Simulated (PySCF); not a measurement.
PySCF was given this input:
```python
from pyscf import gto, scf, dft

mol = gto.M(
    atom='''
C    -2.765641    0.244745   -0.124440
O    -1.686908   -0.464926   -0.680703
C    -0.426658   -0.186880   -0.240393
C     0.598518   -0.926087   -0.832817
C     1.910108   -0.722877   -0.459414
C     2.224211    0.218573    0.509120
C     1.210897    0.951309    1.096738
C    -0.111371    0.756630    0.730324
H    -3.656987   -0.138126   -0.619224
H    -2.849125    0.071534    0.953640
H    -2.681595    1.319986   -0.314233
H     0.335083   -1.653801   -1.584192
H     2.693503   -1.301708   -0.925864
H     3.251031    0.377588    0.801378
H     1.443702    1.687509    1.852423
H    -0.880735    1.343944    1.206983
''',
    basis='sto-3g',
    charge=0,
    spin=0,
    verbose=4,
)

mf = dft.RKS(mol)
mf.xc = 'revpbe'
mf = mf.density_fit(auxbasis='def2-universal-jkfit')
mf.kernel()
```

Question: Give the Mulliken (on the basis functions themselves) charges in atom order at the level DF-REVPBE/STO-3G (PySCF).

Answer: C1 -0.13, O2 -0.16, C3 0.09, C4 -0.10, C5 -0.09, C6 -0.10, C7 -0.08, C8 -0.12, H9 0.10, H10 0.09, H11 0.09, H12 0.09, H13 0.08, H14 0.08, H15 0.08, H16 0.08

Question: Estimate the HOMO-LUMO gap that DF-REVPBE/STO-3G returns for this input.

Answer: 4.73 eV

Question: Give the dipole moment at the level DF-REVPBE/STO-3G.

Answer: 1.52 D

Question: What HOMO energy does DF-REVPBE/STO-3G give?

Answer: -2.77 eV

Question: Roughly what does it cost on one core?

Answer: very roughly 16 core-seconds.
